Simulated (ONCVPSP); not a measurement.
**hydrogen ONCV: all-electron and pseudo phase curves**

H (Z = 1), optimised norm-conserving Vanderbilt (ONCV), made with ONCVPSP 4.0.1 (LDA (Perdew-Wang 92), scalar-relativistic). Core none, reference 1s1. Waves: 1s: rc 1.10 bohr, ncon 4, nbas 9, qcut 5.3 1/bohr, 3 projectors, debl 1.8 Ha; p scattering state at 0.03 Ha: rc 1.05 bohr, ncon 3, nbas 7, qcut 6.5 1/bohr, 2 projectors, debl 0.6 Ha. Local part: polynomial inside 0.75 bohr (lpopt 5, dvloc0 0 Ha). Core correction: none.

The phase is arctan(r·R′/R) of the radial function R(r), unwrapped; energies in Ha, scanned from -2 to 5 Ha. A pole is an energy at which the radial function vanishes at the test radius. The pseudo phase is shifted by a multiple of π to meet the all-electron one at the reference energy, and phase errors are pseudo minus all-electron; the curves can meet again beyond the range given. Levels narrower than the energy grid can be missing from the lists of poles.

```
channel  radius (bohr)  reference energy (Ha)  poles, all-electron  poles, pseudo  unbroken range about the reference energy with phases within 0.05 rad  phase error 1 Ha above the reference energy (rad)
      s           1.12                  -0.23                 1.95           1.95                                                        the whole range                                             -0.000
      p           1.06                   0.03                 none           none                                                        the whole range                                             -0.000
```

Phases in the s channel:

| E (Ha) | all-electron | pseudo |
| --- | --- | --- |
| -1.98 | 0.621 | 0.621 |
| -1.62 | 0.423 | 0.423 |
| -1.26 | 0.148 | 0.148 |
| -0.90 | -0.198 | -0.198 |
| -0.54 | -0.554 | -0.554 |
| -0.18 | -0.850 | -0.850 |
| 0.18 | -1.068 | -1.068 |
| 0.54 | -1.226 | -1.226 |
| 0.90 | -1.343 | -1.343 |
| 1.26 | -1.434 | -1.434 |
| 1.62 | -1.510 | -1.510 |
| 1.98 | -1.575 | -1.575 |
| 2.34 | -1.636 | -1.636 |
| 2.70 | -1.695 | -1.695 |
| 3.06 | -1.756 | -1.756 |
| 3.42 | -1.823 | -1.823 |
| 3.78 | -1.902 | -1.902 |
| 4.14 | -2.000 | -2.000 |
| 4.50 | -2.129 | -2.129 |
| 4.86 | -2.312 | -2.312 |

The ONCVPSP run behind this took 2.6 s (wall time) on one thread (processor not recorded).
